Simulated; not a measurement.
Nudged elastic band run: BBrF₂H₂

Input:

```yaml
crystal:
  periodic: [false, false, false]
  atoms:
    - { symbol: B, position_ang: [-0.016551, 0.585013, -0.251315] }
    - { symbol: H, position_ang: [-0.023485, 0.97154, 0.873122] }
    - { symbol: F, position_ang: [1.103532, 0.417052, -0.896751] }
    - { symbol: F, position_ang: [-1.129755, 0.345189, -0.885889] }
    - { symbol: Br, position_ang: [0.097456, -2.872232, 1.226867] }
    - { symbol: H, position_ang: [0.104802, -2.531862, 2.593165] }
basis:
  gaussian: { orbitals: def2-SVP }
hamiltonian:
  xc: hf
neb:
  order_check: false
  images: 7
  f_tol: 0.05
  max_iterations: 60
  final_atoms:
    - { symbol: B, position_ang: [0.01994865, -0.59049669, -0.68763225] }
    - { symbol: H, position_ang: [-0.00126196, 0.30663101, 2.63460256] }
    - { symbol: F, position_ang: [1.11891702, 0.09244412, -0.76994817] }
    - { symbol: F, position_ang: [-1.11552938, 0.03313426, -0.74154431] }
    - { symbol: Br, position_ang: [0.07308439, -2.49228012, -0.49573508] }
    - { symbol: H, position_ang: [0.04084027, -0.43473257, 2.71945625] }
  initial_path:
    images:
      - { positions_ang: [[-0.016551, 0.585013, -0.251315], [-0.023485, 0.97154, 0.873122], [1.103532, 0.417052, -0.896751], [-1.129755, 0.345189, -0.885889], [0.097456, -2.872232, 1.226867], [0.104802, -2.531862, 2.593165]] }
      - { positions_ang: [[-0.01271851, 0.44244597, -0.18404296], [-0.01740824, 0.71924876, 1.04406177], [1.11289937, 0.32245071, -0.83339133], [-1.13361494, 0.2678246, -0.82451093], [0.09816409, -2.71103369, 1.09006859], [0.08867722, -2.12623635, 2.36701386]] }
      - { positions_ang: [[-0.00888601, 0.29987895, -0.11677092], [-0.01133147, 0.46695753, 1.21500155], [1.12226675, 0.22784941, -0.77003166], [-1.13747488, 0.19046019, -0.76313286], [0.09887218, -2.54983538, 0.95327017], [0.07255244, -1.7206107, 2.14086273]] }
      - { positions_ang: [[-0.00505352, 0.15731192, -0.04949888], [-0.00525471, 0.21466629, 1.38594132], [1.13163412, 0.13324812, -0.706672], [-1.14133482, 0.11309579, -0.70175479], [0.09958027, -2.38863706, 0.81647176], [0.05642765, -1.31498506, 1.91471159]] }
      - { positions_ang: [[-0.00122103, 0.01474489, 0.01777316], [0.00082206, -0.03762494, 1.55688109], [1.14100149, 0.03864682, -0.64331233], [-1.14519476, 0.03573139, -0.64037672], [0.10028836, -2.22743875, 0.67967335], [0.04030287, -0.90935941, 1.68856045]] }
      - { positions_ang: [[0.00407139, -0.13656551, -0.15857819], [0.00030106, 0.04843905, 1.82631146], [1.13548038, 0.05209615, -0.67497129], [-1.13777842, 0.03508211, -0.66566862], [0.09348737, -2.29364909, 0.38582124], [0.04043722, -0.7907027, 1.9462844]] }
      - { positions_ang: [[0.00936381, -0.2878759, -0.33492955], [-0.00021995, 0.13450303, 2.09574182], [1.12995926, 0.06554547, -0.70663025], [-1.13036207, 0.03443282, -0.69096051], [0.08668638, -2.35985944, 0.09196913], [0.04057157, -0.67204599, 2.20400835]] }
      - { positions_ang: [[0.01465623, -0.4391863, -0.5112809], [-0.00074095, 0.22056702, 2.36517219], [1.12443814, 0.07899479, -0.73828921], [-1.12294573, 0.03378354, -0.71625241], [0.07988538, -2.42606978, -0.20188297], [0.04070592, -0.55338928, 2.4617323]] }
      - { positions_ang: [[0.01994865, -0.59049669, -0.68763225], [-0.00126196, 0.30663101, 2.63460256], [1.11891702, 0.09244412, -0.76994817], [-1.11552938, 0.03313426, -0.74154431], [0.07308439, -2.49228012, -0.49573508], [0.04084027, -0.43473257, 2.71945625]] }
```

Command:

```bash
$ dft run input.yaml --threads 1 --pin off --max-ram 2048MiB --backend cpu --events-out ev --progress --plain --runs-dir out
```

Output, in part (warnings, iteration lines, the closing report on the highest movable image, with atoms numbered from 0):

```
NEB end point (image 0): max|allowed force component| = 2.124e-3 eV/Å (the criterion of neb.relax_end_points is 1.000e-2)
NEB end point (image 8): max|allowed force component| = 1.810e-2 eV/Å (the criterion of neb.relax_end_points is 1.000e-2)
NEB iter   1: max|band force component| = 6.325e0 eV/Å  barrier→ = 3.5744 eV  barrier← = 3.7505 eV  Δτ_max = 0.2000 Å  (320 SCF iters)
NEB iter   2: max|band force component| = 3.674e0 eV/Å  barrier→ = 2.4162 eV  barrier← = 2.5923 eV  Δτ_max = 0.2000 Å  (274 SCF iters)
NEB iter   3: max|band force component| = 4.545e0 eV/Å  barrier→ = 2.2362 eV  barrier← = 2.4123 eV  Δτ_max = 0.1031 Å  (255 SCF iters)
NEB iter   4: max|band force component| = 3.978e0 eV/Å  barrier→ = 1.9857 eV  barrier← = 2.1619 eV  Δτ_max = 0.0511 Å  (234 SCF iters)
NEB iter   5: max|band force component| = 9.478e-1 eV/Å  barrier→ = 1.9981 eV  barrier← = 2.1742 eV  Δτ_max = 0.0982 Å  (241 SCF iters)
NEB iter   6: max|band force component| = 3.263e0 eV/Å  barrier→ = 1.9693 eV  barrier← = 2.1454 eV  Δτ_max = 0.0500 Å  (240 SCF iters)
NEB iter   7: max|band force component| = 1.419e0 eV/Å  barrier→ = 1.9075 eV  barrier← = 2.0836 eV  Δτ_max = 0.0849 Å  (240 SCF iters)
NEB iter   8: max|band force component| = 1.078e0 eV/Å  barrier→ = 1.9144 eV  barrier← = 2.0905 eV  CI = image 4  Δτ_max = 0.1030 Å  (244 SCF iters)
NEB iter   9: max|band force component| = 3.024e0 eV/Å  barrier→ = 2.0126 eV  barrier← = 2.1887 eV  CI = image 4  Δτ_max = 0.0507 Å  (234 SCF iters)
NEB iter  10: max|band force component| = 7.622e-1 eV/Å  barrier→ = 2.0037 eV  barrier← = 2.1798 eV  CI = image 4  Δτ_max = 0.0988 Å  (245 SCF iters)
NEB iter  11: max|band force component| = 5.322e-1 eV/Å  barrier→ = 2.0022 eV  barrier← = 2.1783 eV  CI = image 4  Δτ_max = 0.0999 Å  (243 SCF iters)
NEB iter  12: max|band force component| = 1.690e0 eV/Å  barrier→ = 2.0009 eV  barrier← = 2.1771 eV  CI = image 4  Δτ_max = 0.0500 Å  (242 SCF iters)
NEB iter  13: max|band force component| = 3.280e-1 eV/Å  barrier→ = 2.0002 eV  barrier← = 2.1763 eV  CI = image 4  Δτ_max = 0.0502 Å  (244 SCF iters)
NEB iter  14: max|band force component| = 2.105e-1 eV/Å  barrier→ = 2.0000 eV  barrier← = 2.1761 eV  CI = image 4  Δτ_max = 0.0499 Å  (246 SCF iters)
NEB iter  15: max|band force component| = 5.268e-1 eV/Å  barrier→ = 1.9999 eV  barrier← = 2.1760 eV  CI = image 4  Δτ_max = 0.0142 Å  (247 SCF iters)
NEB iter  16: max|band force component| = 1.774e-1 eV/Å  barrier→ = 1.9999 eV  barrier← = 2.1760 eV  CI = image 4  Δτ_max = 0.0250 Å  (246 SCF iters)
NEB iter  17: max|band force component| = 3.635e-1 eV/Å  barrier→ = 1.9999 eV  barrier← = 2.1760 eV  CI = image 4  Δτ_max = 0.0125 Å  (243 SCF iters)
NEB iter  18: max|band force component| = 3.522e-1 eV/Å  barrier→ = 1.9998 eV  barrier← = 2.1760 eV  CI = image 4  Δτ_max = 0.0063 Å  (244 SCF iters)
NEB iter  19: max|band force component| = 2.117e-1 eV/Å  barrier→ = 1.9998 eV  barrier← = 2.1760 eV  CI = image 4  Δτ_max = 0.0125 Å  (238 SCF iters)
NEB iter  20: max|band force component| = 6.318e-2 eV/Å  barrier→ = 1.9998 eV  barrier← = 2.1760 eV  CI = image 4  Δτ_max = 0.0072 Å  (236 SCF iters)
NEB iter  21: max|band force component| = 2.230e-2 eV/Å  barrier→ = 1.9998 eV  barrier← = 2.1760 eV  CI = image 4  Δτ_max = 0.0000 Å  (614 SCF iters)
Total energy: -76101.99555317 eV, -2796.6967527936 hartree
Atom 0 at     0.011636    -0.181456     0.100294 Å, force     0.000063     0.000116    -0.000373 eV/Å
Atom 1 at     0.006656     0.174733     1.373661 Å, force    -0.000006     0.000028    -0.000108 eV/Å
Atom 2 at     1.145636     0.116447    -0.474101 Å, force     0.000233    -0.000060     0.000195 eV/Å
Atom 3 at    -1.142386     0.050425    -0.464587 Å, force    -0.000278    -0.000066     0.000193 eV/Å
Atom 4 at     0.078680    -2.415883     0.717487 Å, force     0.000001     0.000046    -0.000028 eV/Å
Atom 5 at     0.035776    -0.829564     1.406446 Å, force    -0.000013    -0.000065     0.000120 eV/Å
Dipole moment:    -0.006546     0.281230     0.377500 e Å
```

The forces met the threshold. Neighbouring images differ by up to 1.5 eV, so the band resolves the path poorly. A vibrational analysis at the climbing image gives one clearly imaginary mode, 1343i cm⁻¹: a first-order saddle point. The orbitals stay closed-shell, which can raise the energy where a bond breaks towards radicals; this wasn't checked here.

Final band (atoms are numbered from 1 in the order of the input):

| image | path coordinate (Å) | energy (kcal/mol) | B1–H2 (Å) | Br5–H6 (Å) | B1–Br5 (Å) |
| --- | --- | --- | --- | --- | --- |
| 0 | 0.00 | 0.0 | 1.19 | 1.41 | 3.76 |
| 1 | 0.69 | 0.4 | 1.19 | 1.41 | 3.56 |
| 2 | 1.38 | 2.5 | 1.19 | 1.41 | 3.34 |
| 3 | 2.07 | 12.2 | 1.20 | 1.42 | 2.87 |
| 4 | 2.75 | 46.1 | 1.32 | 1.73 | 2.32 |
| 5 | 3.39 | 15.0 | 1.80 | 2.25 | 1.99 |
| 6 | 4.03 | -0.3 | 2.36 | 2.81 | 1.92 |
| 7 | 4.66 | -3.7 | 2.88 | 3.40 | 1.91 |
| 8 | 5.30 | -4.1 | 3.44 | 3.82 | 1.91 |

The run took 3.9 min on 1 thread of Arm Neoverse V1, on a shared host, peak memory 0.16 GiB.
